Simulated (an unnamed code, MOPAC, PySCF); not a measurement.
Dissociation curve of SiC, singlet (an excited spin state: the ground state is a triplet). Each curve is given relative to its own lowest point between 1.46 and 2.03 Å, where full CI is lowest.

```json
[
 {"R / Å": "1.35", "A": "21.2", "B": "65.9", "C": "63.5", "D": "77.5"},
 {"R / Å": "1.46", "A": "5.4", "B": "21.7", "C": "20.6", "D": "28.9"},
 {"R / Å": "1.56", "A": "0.0", "B": "4.1", "C": "3.7", "D": "7.8"},
 {"R / Å": "1.63", "A": "0.3", "B": "0.0", "C": "0.0", "D": "1.6"},
 {"R / Å": "1.70", "A": "3.3", "B": "0.5", "C": "0.8", "D": "0.0"},
 {"R / Å": "1.78", "A": "9.5", "B": "4.9", "C": "5.6", "D": "2.0"},
 {"R / Å": "1.83", "A": "14.5", "B": "9.0", "C": "9.9", "D": "4.5"},
 {"R / Å": "1.90", "A": "22.7", "B": "15.9", "C": "17.1", "D": "8.7"},
 {"R / Å": "1.96", "A": "30.7", "B": "22.5", "C": "23.9", "D": "11.8"},
 {"R / Å": "2.03", "A": "40.8", "B": "30.6", "C": "32.2", "D": "14.3"},
 {"R / Å": "2.13", "A": "56.1", "B": "42.5", "C": "44.1", "D": "19.4"},
 {"R / Å": "2.25", "A": "74.6", "B": "56.6", "C": "57.8", "D": "26.6"},
 {"R / Å": "2.37", "A": "92.2", "B": "70.1", "C": "70.4", "D": "34.0"},
 {"R / Å": "2.55", "A": "115.1", "B": "88.6", "C": "86.7", "D": "44.4"},
 {"R / Å": "2.74", "A": "—", "B": "106.1", "C": "100.8", "D": "53.3"},
 {"R / Å": "3.02", "A": "—", "B": "127.9", "C": "116.8", "D": "62.2"},
 {"R / Å": "3.29", "A": "—", "B": "145.1", "C": "128.0", "D": "66.8"}
]
```

Energies in kcal/mol.

Question: Match the curves with the methods the unnamed code with full CI/cc-pVDZ, frozen core; PM7, restricted, heats of formation run with MOPAC; restricted Hartree-Fock/LANL2DZ, with its core potentials past Ne in PySCF; PySCF with restricted B3LYP/6-31G*, spherical d.

Answer: A is PM7; B is RHF/LANL2DZ; C is RKS-B3LYP/6-31G*; D is FCI.

A dash means that the run gave no value there, or that the column was ended at a point which the program doubted or which failed a test of continuity chosen for this set; such a test can also cut sound points.

The scan ran from 1.35 to 6.35 Å; beyond the distances shown full CI changes its symmetry label. Within them the full CI singlet changes character between 1.90 and 1.96 Å, from a mainly closed-shell state to one with two orbitals about singly occupied, which gives the kink in D. The restricted form behind RKS-B3LYP/6-31G*, RHF/LANL2DZ, PM7 keeps the bonding electrons paired and can't separate into open-shell fragments. Also computed but left out beside FCI, since their determinant holds another spin at the minimum (<S²> over 0.7 above the pure value): UHF, UMP2, UCCSD, UCCSD(T), UCCSDT, UCCSDT(Q), UKS-PBE, UKS-PBE0, UKS-B3LYP/6-31G*, UKS-B3LYP/3-21G, UHF/LANL2DZ, UKS-B3LYP/6-311+G**.
